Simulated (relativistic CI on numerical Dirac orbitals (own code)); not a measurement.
**What each ingredient does to the levels of Mc⁷⁹⁺**

Base calculation: Dirac-Coulomb-Breit CI, KLI orbitals optimised for each configuration, QED by a radiative potential, unscaled Slater integrals.

Configurations in the expansion (outside the closed core [Ar] 3d10): 4s²4p⁶, 4s²4p⁵4d, 4s²4p⁵4f, 4s4p⁶4d, 4s4p⁶4f, 4s²4p⁵5s, 4s²4p⁵5p, 4p⁶4d4f, 4s²4p⁵5d, 4s4p⁶5s, 4s²4p⁵5f, 4s²4p⁵5g, 4s4p⁶5p, 4s²4p⁵6s, 4p⁶4f5s, 4s4p⁶5d, 4s²4p⁵6p, 4s4p⁶5f, 4s²4p⁵6d, 4s4p⁶5g, 4s²4p⁵6f, 4p⁶4d², 4p⁵4d³, 4p⁵4d²4f, 4p⁵4d²5s, 4p⁵4d²5p, 4p⁶4f², 4p⁵4d4f², 4p⁵4f³, 4p⁵4f²5s, 4p⁵4f²5p, 4p⁶4d5s, 4p⁵4d4f5s, 4p⁵4d5s², 4p⁵4d5s5p. Double excitations out of closed p, d and f shells are left out; levels of such configurations are missing from the list, as are those of other unlisted configurations, and high levels can miss mixing partners. These lack a partner that the ground configuration has and come out too high: 4s²4p⁵5d, 4s²4p⁵5f, 4s²4p⁵5g, 4s²4p⁵6s, 4s²4p⁵6p.

The lowest level and the first level of each name with at least 55 % of one term (blank where a level has no safe partner in the second run):

```tsv
Level	Base (eV)	Shift (eV)
4s²4p⁶ ¹S0	0.00	0.00
4s²4p⁵4d ³P°0	304.53	+2.03
4s²4p⁵4d ³P°1	316.49	+2.02
4s²4p⁵4d ³F°4	499.72	+1.72
4s²4p⁵4d ³D°3	514.27	+1.72
4s²4p⁵4d ¹P°1	547.34	+1.72
4s²4p⁵4f ³D1	861.18	+2.24
4s²4p⁵4f ³G5	927.04	+2.05
4s²4p⁵4f ³F4	939.90	+2.05
4s²4p⁵4f ¹D2	940.20	+2.05
4s²4p⁵4d ³F°2	1407.89	+2.38
4s4p⁶4d ³D1	1659.58	+8.76
4s4p⁶4d ³D2	1666.79	+8.76
4s4p⁶4d ³D3	1845.65	+8.38
4s4p⁶4d ¹D2	1860.88	+8.43
4s²4p⁵4f ³G3	1962.21	+2.59
4s²4p⁵5s ³P°2	2034.63	-2.13
4s²4p⁵5s ¹P°1	2039.23	-2.12
4s4p⁶4f ³F°2	2212.94	+8.96
4s4p⁶4f ³F°3	2217.02	+8.97
4s4p⁶4f ³F°4	2273.40	+8.78
4s4p⁶4f ¹F°3	2281.19	+8.78
```

At this charge energies of transitions that change n are usually good to better than 1 %, and those within a shell (Δn = 0) to a few per cent.

Q: One thing was changed in a second run, which moved the levels as shown. Which?
A. configuration mixing switched off
B. QED terms removed
C. Breit term removed

A: B. QED terms removed. QED shifts follow the density of s (and p1/2) electrons at the nucleus, so configurations move by their count of such electrons; where none moves, the smaller shifts of p3/2 electrons and of j = l + 1/2 against j = l − 1/2 set the pattern.

LS names give the leading component of a level, which can be under half, so a name can repeat, a term be missing and a line seem to break the LS rules.

Run times: of two timed runs behind this, the shorter took 2.6 s of wall time and the longer 5 s, on one thread of Intel Xeon 6975P-C (Granite Rapids). The hosts were shared with other jobs, which can slow a run.
